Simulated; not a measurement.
Results of a calculation; reference values are marked as such.
Q: Ionisation of the mendelevium ion Md92+, [He] 2s2 2p5, to Md93+, [He] 2s2 2p4, under several functionals. Non-relativistic Kohn-Sham, spin-polarised, spherical densities, point nucleus; open shells are filled with parallel spins first (spin-orbit coupling, left out, can overturn this in heavy ions); a radial shooting solver on a logarithmic mesh with Libxc functionals. Known Delta-SCF values: HCTH/407 30761 eV; revPBE 30747 eV. What does PW91 give, and what is its highest occupied eigenvalue?

A: 30750 eV by Delta-SCF; the 2p eigenvalue is -30534 eV. NIST: 31500 eV (theoretical).

Beside tabulated values, note that relativity, absent from the non-relativistic runs, is large for the heavy elements.

Run times: 20 timed runs behind this took 0.06 to 0.09 s of wall time each (median 0.08 s), on one thread (processor not recorded).
